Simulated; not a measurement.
Values are calculated unless marked as measured or tabulated.
Pa84+, 7 electrons, occupied as [He] 2s2 2p3. Code: a radial shooting solver on a logarithmic mesh with Libxc functionals. Model: non-relativistic Kohn-Sham, LB94 model potential, spin-polarised, spherical densities, point nucleus; open shells are filled with parallel spins first (spin-orbit coupling, left out, can overturn this in heavy ions); relativity is left out, which matters for an element this heavy.

Unscreened Slater integrals over Kohn-Sham orbitals (cm^-1). They are taken over the spin-up orbitals. Empty in this configuration: 3s.

\begin{tabular}{lr}
integral & value \\ \hline
F0(2p,2p) & 3506200 \\
F2(2p,2p) & 1690700 \\
F0(2p,2s) & 3144400 \\
G1(2p,2s) & 1726400 \\
F0(2p,1s) & 4705200 \\
G1(2p,1s) & 955870 \\
F0(2p,3s) & 1665600 \\
G1(2p,3s) & 180440 \\
F0(2s,2s) & 2924400 \\
F0(2s,1s) & 4083800 \\
G0(2s,1s) & 417370 \\
F0(2s,3s) & 1617300 \\
G0(2s,3s) & 142650 \\
F0(1s,1s) & 1.2414e+07 \\
F0(1s,3s) & 1908900 \\
G0(1s,3s) & 107500 \\
F0(3s,3s) & 1274500 \\
\end{tabular}

Derived for the open shells (J is the average intra-shell exchange parameter used in DFT+U). 2p: J = F2/5 = 338100 cm^-1.

Time and hardware: the run behind this took 0.07 s on one thread (processor not recorded).
